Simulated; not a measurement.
`[CH3][Sn]([F])([F])[Br]` + H₂S → `[CH3][Sn]([F])([F])[SH]` + HBr at 600 K and 1 bar (ligand exchange at the Sn–Br bond).

Calculated with an electronic-structure code (gas phase, PBE0-D4/def2-TZVP geometries, no zero-point term in ΔE). CCSD(T)/CBS adds triple-zeta CCSD(T) − MP2 to the extrapolated MP2 energy (def2 sets, frozen cores). This one scheme is used for every species. Elements past krypton have def2 core potentials. For Br, Sn outer-core shells are correlated without core-valence functions, which leaves a few kJ/mol of doubt a bond. Scalar relativity is left out up to krypton. Each species was taken in one conformer, which may not be the lowest.

```json
{"species": "`[CH3][Sn]([F])([F])[Br]`", "CCSD(T)/CBS energy (Eh)": "-3026.91793", "H − E (kJ/mol)": "168.9", "S (J/(mol·K))": "481.8"}
{"species": "H₂S", "CCSD(T)/CBS energy (Eh)": "-398.97279", "H − E (kJ/mol)": "60.8", "S (J/(mol·K))": "230.9"}
{"species": "`[CH3][Sn]([F])([F])[SH]`", "CCSD(T)/CBS energy (Eh)": "-851.95646", "H − E (kJ/mol)": "196.3", "S (J/(mol·K))": "501.0"}
{"species": "HBr", "CCSD(T)/CBS energy (Eh)": "-2573.91920", "H − E (kJ/mol)": "33.5", "S (J/(mol·K))": "219.1"}
```

H − E and S are ideal-gas, rigid-rotor, harmonic terms from PBE0-D4/def2-TZVP, for one conformer and one mirror image of each species. 1 Eh = 2625.50 kJ/mol, R = 8.31446 J/(mol·K).

By hand: ΔE, ΔH, ΔS and ΔG.

ΔE = (-851.95646) + (-2573.91920) − (-3026.91793) − (-398.97279) = 0.01506 Eh = 39.5 kJ/mol. Δ(H − E) = 196.3 + 33.5 − 168.9 − 60.8 = 0.1, so ΔH = 39.6 kJ/mol. ΔS = 501.0 + 219.1 − 481.8 − 230.9 = 7.4 J/(mol·K). ΔG = 39.6 − 600 × (7.4)/1000 = 35.2 kJ/mol.

By hand: the equilibrium constant, and the temperature at which ΔG would vanish if ΔH and ΔS stayed fixed.

log₁₀ K = −ΔG/(RT ln 10) = -3.1. ΔG = 0 at ΔH/ΔS = 5351 K, far beyond where these terms or the molecules hold.

The number of gas molecules stays the same, so ΔS is small and ΔH decides. A doubt of 5 kJ/mol in ΔE shifts log₁₀ K by 0.4 here. Other conformers and mirror images would add mixing entropy, several J/(mol·K) or more a flexible species. Modes under 60 cm⁻¹, often nearly free rotors, make the harmonic entropy too high. These are equilibria of isolated gas molecules and say nothing of rates. Largest T1 diagnostic: 0.013 (customary marks: 0.02 for closed shells, 0.045 for open ones).

Wall times of runs on species here (2 to 9 atoms): PBE0-D4/def2-TZVP relaxation (4 runs), 0.6 s to 3.1 min each; PBE0-D4/def2-TZVP vibrational analysis (4 runs), 2.9 s to 2.6 min each. They ran on 2 to 4 threads of AMD EPYC 7R13 or Arm Neoverse V2 (where recorded). Some hosts were shared, and the program was a development build.
